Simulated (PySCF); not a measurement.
PySCF was given this input for disilylmethane in a triplet state, which is an excited state (the ground state is a closed-shell singlet):
```python
from pyscf import gto, scf, dft, solvent

mol = gto.M(
    atom='''
Si    1.44960000    0.72700000    0.00300000
C     0.22650000   -0.71960000   -0.12960000
Si   -1.60030000   -0.24820000    0.08260000
H     2.82150000    0.23370000   -0.16280000
H     1.16780000    1.71040000   -1.04620000
H     1.32870000    1.35930000    1.31920000
H     0.48610000   -1.47070000    0.61780000
H     0.35570000   -1.20270000   -1.09860000
H    -1.98560000    0.72250000   -0.94390000
H    -1.81040000    0.33260000    1.41120000
H    -2.43960000   -1.44440000   -0.05260000
''',
    basis='6-31g',
    spin=2,
    verbose=4,
)

mf = dft.UKS(mol)
mf.xc = 'm062x'
mf.kernel()
```

Q: What is the computed dipole moment (PySCF with M062X/6-31G)?

A: 1.51 D

Q: What is the computed HOMO energy (M062X/6-31G)?

A: -2.07 eV

Q: What is the computed nuclear repulsion energy (M062X/6-31G)?

A: 150.5640 Eh

Q: What <S^2> does M062X/6-31G give?

A: 2.006

Q: Give the total energy at the level M062X/6-31G.

A: -621.405599 Ha

Q: Predict the Mulliken (on the basis functions themselves) charges in atom order from M062X/6-31G.

A: Si1 0.19, C2 -0.59, Si3 0.19, H4 -0.02, H5 -0.05, H6 -0.05, H7 0.23, H8 0.23, H9 -0.05, H10 -0.05, H11 -0.02

These values belong to the triplet on which the SCF converged, not to the molecule's singlet ground state, and it isn't shown to be the lowest triplet.
